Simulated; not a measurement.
Consider the redistribution: `F[SiH](F)[NH][GeH3]` + `BC(=C)Br` → `C=[C]([GeH3])Br` + `BN[SiH](F)F`.

Gas-phase electronic energies from the program, PBE0-D4/def2-TZVP geometries. CCSD(T)/CBS adds triple-zeta CCSD(T) − MP2 to the extrapolated MP2 energy (def2 sets, frozen cores). DFT in def2-TZVPP. B3LYP here is the variant with VWN-RPA as its local correlation; programs differ in this. For Br, Ge outer-core shells are correlated without core-valence functions, which leaves a few kJ/mol of doubt a bond. Scalar relativity is left out up to krypton. One conformer a species, not always the lowest.

```
             level  ΔE (kJ/mol)  difference from CCSD(T)/CBS
            PBE-D4        -91.2                         -2.8
         r2SCAN-D4        -87.8                          0.6
          B3LYP-D4        -86.3                          2.1
           ωB97X-V        -85.4                          3.0
           ωB97M-V        -88.2                          0.2
            B2PLYP        -87.3                          1.1
               PBE        -91.4                         -3.0
            r2SCAN        -87.9                          0.5
     HF/def2-TZVPP        -73.6                         14.8
   CCSD/def2-TZVPP        -87.1                          1.3
CCSD(T)/def2-TZVPP        -88.8                         -0.4
     HF/def2-QZVPP        -72.9                         15.5
    MP2/def2-QZVPP        -89.8                         -1.4
SCS-MP2/def2-QZVPP        -86.1                          2.3
      HF/CBS(def2)        -72.8                         15.6
    CCSD/CBS(def2)        -86.7                          1.7
       CCSD(T)/CBS        -88.4                            0
```

Largest T1 diagnostic among the species: 0.012.

In def2-TZVPP, CCSD(T) changes the Hartree–Fock value by −15.2 kJ/mol (the triples alone add −1.7 kJ/mol) and MP2 changes it by −16.7 kJ/mol.

CCSD(T)/CBS has its own doubt, a few kJ/mol and more with outer-core shells, so smaller differences from it don't rank the levels.

Wall times of runs on species here (8 to 10 atoms): PBE-D4/def2-TZVPP single point (4 runs), 1.7 to 3.5 s each on 2 to 4 threads; B3LYP-D4/def2-TZVPP single point (4 runs), 3.6 to 6.5 s each on 2 to 4 threads; wB97X-V/def2-TZVPP single point (4 runs), 5.5 to 11 s each on 2 to 4 threads; wB97M-V/def2-TZVPP single point (4 runs), 7 to 16 s each on 2 to 4 threads; PBE0-D4/def2-TZVP relaxation (4 runs), 32 to 68 s each on 2 to 4 threads; PBE0-D4/def2-TZVP vibrational analysis (2 runs), 2.2 to 2.5 min each on 2 threads. They ran on various Arm Neoverse and Intel Xeon processors. The hosts were shared, so the times are rough. The program was a development build.
